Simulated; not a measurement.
Reactions of CH$_{6}$BFOSi (`CB(F)[SiH2]O`).

Program: an electronic-structure code. Geometries: PBE0-D4/def2-TZVP. ΔE: electronic, gas phase. CBS: MP2 limit from def2 TZ/QZ plus the TZ coupled-cluster correction, frozen cores. This one scheme is used for every species. Functionals use def2-TZVPP. For Se outer-core shells are correlated without core-valence functions, which leaves a few kJ/mol of doubt a bond. Scalar relativity is left out up to krypton. One conformer a species, not always the lowest.

| reaction | CCSD(T)/CBS(def2) (kJ/mol) |
| --- | --- |
| `CB(F)[SiH2]O` + `C=C(F)[SiH2][AlH2]` → `CB(F)[SiH2][AlH2]` + `C=C(F)[SiH2]O` | -24 |
| `CB(F)[SiH2]O` + H–F → `CB(F)[SiH2]F` + H₂O | -47 |
| `CB(F)[SiH2]O` + H₂O → `O[SiH2]B(O)F` + CH₄ | -146 |
| `CB(F)[SiH2]O` + H₂Se → `CB(F)[SeH]` + `O[SiH3]` | ? |

Problem. Fill in the missing values. (Estimate.)

Solution. The calculation gave: `CB(F)[SiH2]O` + H₂Se → `CB(F)[SeH]` + `O[SiH3]`: -104.4 kJ/mol.

Largest T1 diagnostic: 0.014, for `CB(F)[SiH2][AlH2]`.

Wall times of runs on species here: CCSD(T)/def2-TZVPP single point (12 runs), 0.25 s to 2.6 min each. They ran on 2 to 4 threads of various AMD EPYC, Arm Neoverse and Intel Xeon processors (where recorded). Some shared hosts; development build.
